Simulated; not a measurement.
One change: `O/C=N/CF` becomes `O/C=[N]/[GaH2]`.

PBE0-D4/def2-TZVP geometries, multiplicity 1. Each molecule was computed in one conformer, which needn't be the lowest.

Scalar relativity is left out up to krypton.

```tsv
property	`O/C=N/CF`
ideal-gas entropy at 298 K and 1 bar (rigid rotor, harmonic PBE0-D4/def2-TZVP) / J/(mol·K)	302
HOMO–LUMO gap (PBE0/def2-TZVPP) / eV	8.18
LUMO energy (PBE0/def2-TZVPP) / eV	0.27
size of the dipole moment (PBE/def2-TZVPP) / D	1.08
HOMO–LUMO gap (ωB97M-V/def2-TZVPP) / eV	12.68
size of the dipole moment (B3LYP/def2-TZVPP) / D	1.10
```

What does the change do to each property? (Best estimate.)

The program gave:
```
                                                                                  property  `O/C=[N]/[GaH2]`  shift
ideal-gas entropy at 298 K and 1 bar (rigid rotor, harmonic PBE0-D4/def2-TZVP) / J/(mol·K)               323     21
                                                      HOMO–LUMO gap (PBE0/def2-TZVPP) / eV              6.08  -2.10
                                                        LUMO energy (PBE0/def2-TZVPP) / eV             -1.18  -1.45
                                            size of the dipole moment (PBE/def2-TZVPP) / D              0.09  -0.99
                                                   HOMO–LUMO gap (ωB97M-V/def2-TZVPP) / eV             10.04  -2.64
                                          size of the dipole moment (B3LYP/def2-TZVPP) / D              0.20  -0.90
```

With PBE0 the HOMO rises by 0.65 eV and the LUMO falls by 1.45 eV, so the gap narrows by about 2.10 eV. PBE moves the HOMO by 0.54 eV and ωB97M-V by 0.64 eV. The zero-point energy changes by -48.5 kJ/mol with -3 modes. Dipoles are sizes alone; their direction can turn.

B3LYP here is the variant with VWN-RPA as its local correlation; programs differ in this.

Positive LUMOs are unbound, so they and the gaps depend on the basis.

Wall times of runs on species here (8 to 9 atoms): PBE0-D4/def2-TZVPP single point (2 runs), 1.4 to 3.2 s each; B97M-V/def2-TZVPP single point (2 runs), 3.6 to 11 s each; wB97M-V/def2-TZVPP single point (2 runs), 4.6 to 12 s each; PBE0-D4/def2-TZVP relaxation (2 runs), 29 to 40 s each; PBE0-D4/def2-TZVP vibrational analysis (2 runs), 52 s to 2.2 min each. They ran on 2 threads of AMD EPYC 9R45 or Arm Neoverse V1. The hosts were shared, and the program was a development build.
